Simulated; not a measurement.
Dispersion coefficients C6 (hartree bohr^6) between ground-configuration atoms and ions, from the Casimir-Polder integral (3/pi) of alpha_A(iw) alpha_B(iw). All-electron calculation, non-relativistic Kohn-Sham, LDA (Slater exchange, Perdew-Wang correlation), spin-polarised, spherical densities, point nucleus; open shells are filled with parallel spins first (spin-orbit coupling, left out, can overturn this in heavy ions). Program: a radial shooting solver on a logarithmic mesh with Libxc functionals. Response by self-consistent Sternheimer equations with the Hartree and adiabatic LDA kernel. For heavy and open-shell atoms this level of theory can miss by tens of per cent.

C6,Pt,Au+,Hg2+,Tl3+,Pb4+,Bi5+,At7+,Rn8+
Pt,518.8,,,,,,,
Au+,196.7,92.29,,,,,,
Hg2+,130.0,65.03,46.91,,,,,
Tl3+,93.88,48.98,35.93,27.87,,,,
Pb4+,71.71,38.52,28.62,22.41,18.16,,,
Bi5+,56.92,31.24,23.43,18.49,15.08,12.58,,
At7+,38.73,21.90,16.66,13.30,10.95,9.211,6.830,
Rn8+,32.83,18.77,14.36,11.51,9.509,8.026,5.983,5.252

Static polarisabilities (bohr^3): Pt ([Xe] 4f14 5d9 6s1) 56.33, Au+ ([Xe] 4f14 5d10) 12.60, Hg2+ ([Xe] 4f14 5d10) 7.286, Tl3+ ([Xe] 4f14 5d10) 4.855, Pb4+ ([Xe] 4f14 5d10) 3.510, Bi5+ ([Xe] 4f14 5d10) 2.677, At7+ ([Xe] 4f14 5d10) 1.725, Rn8+ ([Xe] 4f14 5d10) 1.434. The combination rule 2 Ca Cb / ((alpha_b/alpha_a) Ca + (alpha_a/alpha_b) Cb) gives 64.38 for Hg2+-Au+, against 65.03 from the integral.

Run times: 8 timed runs behind this needed 1.7 to 2 s of wall time each (median 1.7 s), on one thread (processor not recorded).
